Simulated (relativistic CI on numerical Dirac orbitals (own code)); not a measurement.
**Rn XIV: q coefficients and field-shift factors**

These numbers are calculated, not measured: Dirac-Coulomb-Breit CI, separate exchange-only KLI orbitals for each configuration, derivatives by finite differences, unscaled Slater integrals, QED left out (own radial code, finite nucleus).

Configuration list (outside the closed core [Kr] 4d10 4f14): 5s2.5p6.5d5, 5s2.5p6.5d4.5f, 5s2.5p6.5d4.6s, 5s2.5p4.5d7, 5s2.5p6.5d3.6s2, 5s.5p6.5d6, 5p6.5d7. Levels of other configurations are missing.

With x = (α/α₀)² − 1 an excitation energy changes as ω = ω₀ + qx; K = 2q/ω₀ is the relative enhancement. Terms are leading LS components, so labels can repeat. The field-shift factor is F = δν/δ⟨r²⟩ for the transition from the lowest level.

Lowest level 5s2.5p6.5d5 6S_5/2.

```csv
Level,ω₀ (cm⁻¹),q (cm⁻¹),K,F (GHz/fm²)
5s2.5p6.5d5 6S_5/2,30372.1,23590,1.55,2.6
5s2.5p6.5d5 4D_3/2,49404.8,29160,1.18,2.99
5s2.5p6.5d5 4G_7/2,49526.1,28330,1.14,3.24
5s2.5p6.5d5 4G_11/2,54452.1,29670,1.09,3.52
5s2.5p6.5d5 4G_9/2,58748.1,32700,1.11,3.74
5s2.5p6.5d5 4D_5/2,59329.0,38160,1.29,4.16
5s2.5p6.5d5 4P_1/2,60749.5,37690,1.24,4.08
5s2.5p6.5d5 2F_7/2,70221.2,32230,0.918,3.3
5s2.5p6.5d5 2D_5/2,77372.9,58120,1.5,6.23
5s2.5p6.5d5 2D_3/2,83569.5,43010,1.03,5.84
5s2.5p6.5d5 4D_7/2,86895.2,66740,1.54,6.42
5s2.5p6.5d5 2I_11/2,91455.3,66920,1.46,7
5s2.5p6.5d5 4D_1/2,92772.6,72040,1.55,7.43
5s2.5p6.5d5 4G_9/2,93505.3,65410,1.4,6.72
5s2.5p6.5d5 4P_3/2,95346.7,71620,1.5,7.13
5s2.5p6.5d5 2F_5/2,100226.6,68690,1.37,7.39
5s2.5p6.5d5 2I_13/2,101124.4,68700,1.36,7.44
5s2.5p6.5d5 2H_9/2,109693.1,69780,1.27,7.24
5s2.5p6.5d5 4F_5/2,112928.8,70630,1.25,7.96
5s2.5p6.5d5 2G_7/2,113257.8,69270,1.22,7.91
5s2.5p6.5d5 2D_3/2,118306.5,67850,1.15,5.55
5s2.5p6.5d5 2S_1/2,122931.3,69070,1.12,7.49
5s2.5p6.5d5 2F_7/2,123428.4,72670,1.18,8.75
```

At this charge energies of transitions that change n are usually good to better than 1 %, and those within a shell (Δn = 0) to a few per cent. Terms inside the open d or f shell come out 10 to 20 % too wide with unscaled integrals. Levels and lines within the n = 5 or 6 shells can be off by up to 10 % or somewhat more, and those that change n by about 2 %, since core polarisation is missing.
